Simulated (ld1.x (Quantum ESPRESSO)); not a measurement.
Ho (Z = 67): what ld1.x (Quantum ESPRESSO) 7.5 does with a changed input

Command:

```bash
ld1.x < Ho.in > Ho.out
```

Input:

```
&input
   title='Ho', zed=67., rel=1, dft='noxc', iswitch=3,
   config='[Xe] 4f10 5d1 6s1 6p1',
   nld=3, rlderiv=3.00, eminld=-6.0, emaxld=5.0, deld=0.02
 /
 &inputp
   pseudotype=3, lpaw=.true., tm=.true., lloc=-1, rcloc=2.00,
   nlcc=.true., new_core_ps=.true.,
   which_augfun='BESSEL', rmatch_augfun=1.25,
   file_pseudopw='Ho.UPF', file_wfcaegen='ae.wfc', file_wfcncgen='nc.wfc', file_beta='beta', file_chi='chi', file_wfcusgen='us.wfc'
 /
6
5S  1  0   2.00   0.00  1.70  1.85  0.0
6S  2  0   1.00   0.00  1.70  1.85  0.0
5P  2  1   6.00   0.00  2.00  2.45  0.0
6P  3  1   1.00   0.00  2.00  2.45  0.0
5D  3  2   1.00   0.00  2.35  2.75  0.0
5D  3  2   0.00   0.10  2.35  2.75  0.0
 &test
   configts(1)='5s2 5p6 5d1 6s1 6p1'
 /
```

This is an input that runs to its end, with one change: functional typed as noxc. The unchanged file is no sound one. The ghost test of this file was not conclusive. Its overlap operator is not positive definite in a basis up to 400 Ry (lowest eigenvalue s -2.07, p -0.30), so the file is unfit for use: the generalised eigenproblem breaks down once the basis is large enough, and its test numbers describe a broken file.

Task: How does the run end?

Result: The program refuses the input: "set_dft_from_name: NOXC: unrecognized dft".

```
Program LD1 v.7.5

 %%%%%%%%%%%%%%%%%%%%%%%%%%%%%%%%%%%%%%%%%%%%%%%%%%%%%%%%%%%%%%%%%%%%%%%%%%%%%%
     Error in routine set_dft_from_name (1):
     NOXC: unrecognized dft
 %%%%%%%%%%%%%%%%%%%%%%%%%%%%%%%%%%%%%%%%%%%%%%%%%%%%%%%%%%%%%%%%%%%%%%%%%%%%%%

     stopping ...
```
